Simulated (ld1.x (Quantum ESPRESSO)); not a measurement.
# H: ultrasoft pseudisation with LDA (PZ), scalar-relativistic reference atom.

ld1.x (Quantum ESPRESSO) 7.5 was run on this input:

```
&input
   title='H', zed=1., rel=1, dft='PZ', iswitch=3,
   config='1s1 2p-2',
   nld=2, rlderiv=1.90, eminld=-2.0, emaxld=5.0, deld=0.02
 /
 &inputp
   pseudotype=3, tm=.true., lloc=-1, rcloc=1.35,
   nlcc=.false.,
   which_augfun='PSQ', rmatch_augfun_nc=.true.,
   file_pseudopw='H.UPF', file_wfcaegen='ae.wfc', file_wfcncgen='nc.wfc', file_beta='beta', file_chi='chi', file_wfcusgen='us.wfc'
 /
4
1S  1  0   1.00   0.00  1.25  1.75  0.0
1S  1  0   0.00   1.20  1.25  1.75  0.0
2P  2  1  -2.00   0.05  1.45  1.65  0.0
2P  2  1  -2.00   2.75  1.45  1.65  0.0
 &test
   configts(1)='1s1'
 /
```

Command:

```bash
ld1.x < H.in > H.out
```

Output (shortened: banner, matrices, multipoles, cross overlaps and the repeated all-electron block are left out):

```
Program LD1 v.7.5
     --------------------------- All-electron run ----------------------------

     H
     scalar relativistic calculation

     atomic number is  1.00
     dft =PZ   lsd =0 sic =0 latt =0  beta=0.20 tr2=1.0E-14
     Exchange-correlation= PZ
                           (   1   1   0   0   0   0   0)
     mesh = 929 r(mesh) =  99.48432 a.u. xmin = -7.00 dx = 0.01250
     1 Ry =  13.60569312 eV, c = 137.03599908

     n l     nl                  e(Ry)          e(Ha)          e(eV)
     1 0     1S 1( 1.00)        -0.4673        -0.2337        -6.3583

     final scf error:  5.8E-15 reached in  16 iterations

     Etot =      -0.891795 Ry,      -0.445897 Ha,     -12.133489 eV

     Ekin =       0.849687 Ry,       0.424844 Ha,      11.560585 eV
     Encl =      -1.841622 Ry,      -0.920811 Ha,     -25.056546 eV
     Eh   =       0.565570 Ry,       0.282785 Ha,       7.694965 eV
     Exc  =      -0.465430 Ry,      -0.232715 Ha,      -6.332492 eV

     normalization and overlap integrals

     s(1S/1S) =  1.000000  <r> =   1.6733  <r2> =    3.8158  r(max) =   1.0513

     ------------------------ End of All-electron run ------------------------

     --------------------- Generating US pseudopotential ---------------------

      Generating local potential from pseudized AE potential:
      Matching radius rcloc =   1.3500

      Local pseudo, rcloc= 1.350 Estimated cut-off energy=    12.63 Ry
      Wfc-us  1S rcutus= 1.733  Estimated cut-off energy=    15.53 Ry
      Wfc-us  1S rcutus= 1.733  Estimated cut-off energy=    30.96 Ry
      Wfc-us  2P rcutus= 1.649  Estimated cut-off energy=    25.40 Ry
      Wfc-us  2P rcutus= 1.649  Estimated cut-off energy=    29.79 Ry

     Q pseudized with Bessel functions
     Expected ecutrho=     167.1656 due to l1=  0   l2=  1

     ------------------- End of pseudopotential generation -------------------

     Computing logarithmic derivative in   1.90364
     Computing logarithmic derivative in   1.90364
     Computing the partial wave expansion
     R is outside the sphere for l=    0 j= 0.00
     R is outside the sphere for l=    0 j= 0.00
     R is outside the sphere for l=    1 j= 0.00
     R is outside the sphere for l=    1 j= 0.00

     ---------------------- Testing the pseudopotential ----------------------

     H
     scalar relativistic calculation

     atomic number is  1.00   valence charge is  1.00
     dft =PZ   lsd =0 sic =0 latt =0  beta=0.20 tr2=1.0E-14
     mesh = 929 r(mesh) =  99.48432 xmin = -7.00 dx = 0.01250

     n l     nl             e AE (Ry)        e PS (Ry)    De AE-PS (Ry)
     1 0     1S   1( 1.00)       -0.46733       -0.46733        0.00000

     eps = 7.1E-17  iter =  3

     Etot =      -0.891795 Ry,      -0.445897 Ha,     -12.133489 eV
     Etotps =    -0.890782 Ry,      -0.445391 Ha,     -12.119713 eV

     Ekin =       0.644810 Ry,       0.322405 Ha,       8.773087 eV
     Encl =      -1.537474 Ry,      -0.768737 Ha,     -20.918400 eV
     Ehrt =       0.564009 Ry,       0.282005 Ha,       7.673740 eV
     Ecxc =      -0.463712 Ry,      -0.231856 Ha,      -6.309118 eV
     Epseu=      -0.098416 Ry,      -0.049208 Ha,      -1.339022 eV

     ---------------------- End of pseudopotential test ----------------------
```

Generation and configuration tests took about 0.32 s on one core of a shared server CPU.

Transferability test of the new file with ld1.x, input:

```
&input
   title='H', zed=1., rel=1, dft='PZ', iswitch=2,
   config='1s1 2p-2'
 /
 &test
   file_pseudo='H.UPF', nconf=4,
   configts(1)='1s1',
   configts(2)='1s0.5',
   configts(3)='1s1', lsdts(3)=1,
   configts(4)='1s0.5', lsdts(4)=1
 /
```

```bash
ld1.x < H.test.in > H.test.out
```

Pseudopotential blocks of its output, shortened (energy terms left out):

```
     ---------------------- Testing the pseudopotential ----------------------

     n l     nl             e AE (Ry)        e PS (Ry)    De AE-PS (Ry)
     1 0     1S   1( 1.00)       -0.46733       -0.46733        0.00000

     eps = 7.1E-17  iter =  3

     Etot =      -0.891795 Ry,      -0.445897 Ha,     -12.133489 eV
     Etotps =    -0.890782 Ry,      -0.445391 Ha,     -12.119713 eV

     ---------------------- End of pseudopotential test ----------------------

          ---------------------- Testing the pseudopotential ----------------------

     n l     nl             e AE (Ry)        e PS (Ry)    De AE-PS (Ry)
     1 0     1S   1( 0.50)       -0.90669       -0.90576       -0.00093

     eps = 6.5E-15  iter =  4

     Etot =      -0.550411 Ry,      -0.275205 Ha,      -7.488722 eV
     Etotps =    -0.549587 Ry,      -0.274793 Ha,      -7.477512 eV
     dEtot_ae =       0.341384 Ry
     dEtot_ps =       0.341196 Ry,   Delta E=       0.000189 Ry

     ---------------------- End of pseudopotential test ----------------------

          ---------------------- Testing the pseudopotential ----------------------

     n l     nl             e AE (Ry)        e PS (Ry)    De AE-PS (Ry)
     1 0     1S   1( 1.00)       -0.53831       -0.53809       -0.00022
     1 0     1S   2( 0.00)       -0.16664       -0.16797        0.00133

     eps = 2.3E-15  iter =  7

     Etot =      -0.957710 Ry,      -0.478855 Ha,     -13.030310 eV
     Etotps =    -0.956265 Ry,      -0.478132 Ha,     -13.010644 eV
     dEtot_ae =      -0.065915 Ry
     dEtot_ps =      -0.065482 Ry,   Delta E=      -0.000433 Ry

     ---------------------- End of pseudopotential test ----------------------

          ---------------------- Testing the pseudopotential ----------------------

     n l     nl             e AE (Ry)        e PS (Ry)    De AE-PS (Ry)
     1 0     1S   1( 0.50)       -0.98125       -0.97980       -0.00145
     1 0     1S   2( 0.00)       -0.63617       -0.63724        0.00107

     eps = 6.7E-15  iter =  6

     Etot =      -0.578861 Ry,      -0.289430 Ha,      -7.875804 eV
     Etotps =    -0.577790 Ry,      -0.288895 Ha,      -7.861238 eV
     dEtot_ae =       0.312934 Ry
     dEtot_ps =       0.312992 Ry,   Delta E=      -0.000058 Ry

     ---------------------- End of pseudopotential test ----------------------
```
